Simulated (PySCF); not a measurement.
# Relativistic effects on the NMR shieldings of Au(pzH)H, C3H5AuN2

Geometry:
```tsv
atom	x (Å)	y (Å)	z (Å)
Au1	-0.058	0.015	-2.744
N2	-0.062	0.063	-0.599
C3	-0.764	0.788	0.267
C4	-0.416	0.445	1.585
C5	0.550	-0.536	1.450
N6	0.723	-0.727	0.129
H7	-1.486	1.517	-0.096
H8	-0.810	0.859	2.509
H9	1.116	-1.103	2.186
H10	1.347	-1.371	-0.343
H11	-0.041	-0.035	-4.313
```

[PySCF integrals, density fitting: GIAO shieldings; PBE0/pcSseg-1 (x2c-TZVPall-2c with s functions decontracted on Au), isolated molecule, Gaussian nuclear model, structure from PBE0-D3(BJ)/def2-SVP]

Isotropic shieldings, SFX2C-1e:
| atoms | σ (ppm) |
| --- | --- |
| Au1 | 7540 |
| N2 | -19.3 |
| N6 | 45.3 |
| C3 | 40.0 |
| C4 | 72.9 |
| C5 | 53.1 |
| H7 | 23.45 |
| H8 | 24.64 |
| H9 | 23.80 |
| H10 | 21.82 |
| H11 | 33.01 |

**Question.** What does spin–orbit coupling add to each value?

**Answer.** 
| atoms | place against the nearest atom past Zn | spin change | σ, full (ppm) |
| --- | --- | --- | --- |
| Au1 | itself | +4674 | 12213 |
| N2 | bonded | -26.3 | -45.6 |
| N6 | 2 bonds away | +0.6 | 45.9 |
| C3 | 2 bonds away | +1.0 | 41.0 |
| C4 | 3 bonds away | -0.6 | 72.3 |
| C5 | 3 bonds away | +0.2 | 53.3 |
| H7 | 3 bonds away | -0.09 | 23.37 |
| H8 | 4 bonds away | -0.11 | 24.53 |
| H9 | 4 bonds away | -0.19 | 23.62 |
| H10 | 3 bonds away | -0.10 | 21.72 |
| H11 | bonded | +4.26 | 37.26 |

Spin change: spin–orbit X2C less spin-free X2C; at a heavy nucleus it also holds the spin-dependent field terms, which shield all compounds of the element alike (a few ppm at F already). Among H and C the largest spin change is at H11 (bonded): shielded by 4.26 ppm, so its chemical shift falls against a spin-free estimate.

**Question.** How much does spin–orbit coupling lower the total energy, and what happens to the HOMO–LUMO gap?

**Answer.** With screened-nuclear spin–orbit coupling the energy falls by 512.4 eV, nearly all of it in the cores of the heavy atoms; the gap goes from 5.69 to 5.61 eV.

Cost: of two timed runs behind this (inputs of 11 atoms), the shorter took 49 s of wall time and the longer 3.6 min, on one thread of Intel Xeon 6975P-C. The hosts were shared, so the times are rough.
